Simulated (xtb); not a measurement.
xtb was given this input:
```
$ xtb mol.xyz --gfn 2 --chrg 1 --opt vtight --json

# file mol.xyz
3

Cl    -1.56712902    -0.06887447    -0.04591623
B     -0.03205259    -0.01473575    -0.01813551
Cl     1.56812950    -0.01621492     0.00386709
```

**Question.** What does this run give for the total energy at the end of the optimisation, HOMO-LUMO gap?

**Answer.** 
```json
{
  "total_energy_at_the_end_of_the_optimisation": "-9.8943 Eh",
  "HOMO-LUMO gap": "5.47 eV"
}
```
